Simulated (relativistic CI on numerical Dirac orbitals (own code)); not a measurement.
# Rn II: sensitivity of the levels to the model

Base calculation: Dirac-Coulomb-Breit CI, KLI orbitals optimised for each configuration, model QED, valence Slater integrals scaled by 0.85, P86 correlation energy added to each configuration.

CI space (outside the closed core [Xe] 4f14 5d10): 6s2.6p5, 6s2.6p4.6d, 6s.6p6, 6s2.6p4.7s, 6s2.6p4.7p, 6s2.6p4.8s, 6s2.6p4.7d, 6s2.6p4.5f, 6s2.6p4.8p, 6s2.6p4.9s, 6s2.6p4.6f, 6s2.6p4.8d, 6s2.6p4.9p, 6s2.6p4.5g, 6s.6p5.6d, 6s2.6p4.7f, 6s2.6p3.6d2, 6s2.6p2.6d3, 6s2.6p2.6d2.7s, 6s2.6p2.6d2.7p, 6s2.6p2.6d2.8s, 6s2.6p2.6d2.7d. Double excitations out of closed p, d and f shells are left out; levels of such configurations are missing from the list, as are those of other unlisted configurations, and high levels can miss mixing partners. These lack a partner that the ground configuration has and come out too high: 6s2.6p4.5f, 6s2.6p4.8p, 6s2.6p4.9s, 6s2.6p4.6f, 6s2.6p4.8d.

The lowest level and the first level of each name with at least 55 % of one term (blank where a level has no safe partner in the second run):

| Level | Base (cm⁻¹) | Shift (cm⁻¹) |
| --- | --- | --- |
| 6s2.6p5 2P°_3/2 | 0.0 | 0.0 |
| 6s2.6p5 2P°_1/2 | 31480.6 | -28.9 |
| 6s2.6p4.7s 4P_5/2 | 79629.1 | -4660.6 |
| 6s2.6p4.6d 4D_5/2 | 89874.0 | -3837.9 |
| 6s2.6p4.6d 4D_7/2 | 90032.5 | -3835.5 |
| 6s2.6p4.6d 2P_1/2 | 90934.3 | -3845.7 |
| 6s2.6p4.6d 4F_9/2 | 91996.1 | -3827.6 |
| 6s2.6p4.7p 2P°_1/2 | 102086.4 | -5648.9 |
| 6s2.6p4.7p 4D°_7/2 | 102302.6 | -5648.0 |
| 6s2.6p4.7s 4P_3/2 | 111643.1 | -4658.6 |
| 6s2.6p4.7s 2P_1/2 | 114066.5 | -4615.7 |
| 6s2.6p4.7d 2P_1/2 | 123005.0 |  |
| 6s2.6p4.7d 4F_9/2 | 123148.0 | -6378.0 |
| 6s2.6p4.5f 4G°_11/2 | 126915.3 | -6406.1 |

For a near-neutral ion this model can misplace configurations by up to about 10,000 cm⁻¹ (more where the count of f electrons changes) and terms by 10 to 25 % of their spread. Rates follow the energies as ν³ (E1, M1) or ν⁵ (E2), so they and the lifetimes can be off by large factors. The fine structure of a lone outer electron comes out too small, for d and f at times inverted, and misplaced configurations move strength between like terms.

(1) One thing was changed in a second run, which moved the levels as shown. Which?
A. no correlation estimate
B. QED terms removed
C. configuration mixing switched off
D. Breit term removed
E. valence Slater integrals scaled by 0.75
F. non-relativistic limit

Answers

(1) A. No correlation estimate. A correlation estimate moves all levels of a configuration together before mixing; mixed levels move by a weighted share.

LS names give the leading component of a level, which can be under half, so a name can repeat, a term be missing and a line seem to break the LS rules.

Time and hardware: of two timed runs behind this, the shorter needed 4.3 s of wall time and the longer 4.5 s, on one thread of Arm Neoverse V1. The hosts were shared with other jobs, which can slow a run.
